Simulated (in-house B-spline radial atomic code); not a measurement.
The outermost shell (largest non-relativistic mean radius) with and without relativity; Dirac values are averaged over j. Computed with an all-electron radial atomic-structure program (B-spline basis): non-relativistic Hartree-Fock and Dirac-Hartree-Fock, averages of the configuration (point nuclei without relativity, finite nuclei with it).

For ions that NIST doesn't list, the configuration is carried over from the isoelectronic series.

```
 ion           configuration  outermost shell  radius non-relativistic (bohr)  radius Dirac (bohr)  radius change (%)  level non-relativistic (eV)  level Dirac (eV)  spin-orbit splitting (eV)
Cl3+            [Ne] 3s2 3p2               3p                          1.5277               1.5267          -0.068286                      -51.873           -51.877                    0.17873
Cu3+                [Ar] 3d8               3d                         0.84224              0.84555            0.39251                      -60.930           -60.513                    0.35443
As3+           [Ar] 3d10 4s2               4s                          1.8099               1.7841            -1.4277                      -47.388           -48.099                          -
Rb3+       [Ar] 3d10 4s2 4p4               4p                          1.5908               1.5824           -0.52878                      -52.944           -53.098                      1.099
In3+               [Kr] 4d10               4d                           1.136               1.1437            0.67566                      -57.357           -56.572                     0.9668
Te3+       [Kr] 4d10 5s2 5p1               5p                          2.2848               2.2587            -1.1422                      -35.990           -36.245                     1.1491
Ho3+               [Xe] 4f10               5p                          1.5113               1.4662            -2.9896                      -59.390           -61.268                     5.8103
Au3+           [Xe] 4f14 5d8               5d                          1.4056               1.4241             1.3114                      -48.769           -47.313                     1.8923
Rf3+           [Rn] 5f14 7s1               7s                          3.2751               2.7935            -14.705                      -26.044           -30.696                          -
Ts3+  [Rn] 5f14 6d10 7s2 7p2               7p                           2.617               2.4158            -7.6884                      -32.758           -35.476                     11.444
```

Timing: 20 timed runs behind this took 0.03 to 3.3 s of wall time each (median 0.43 s), on one thread (processor not recorded).
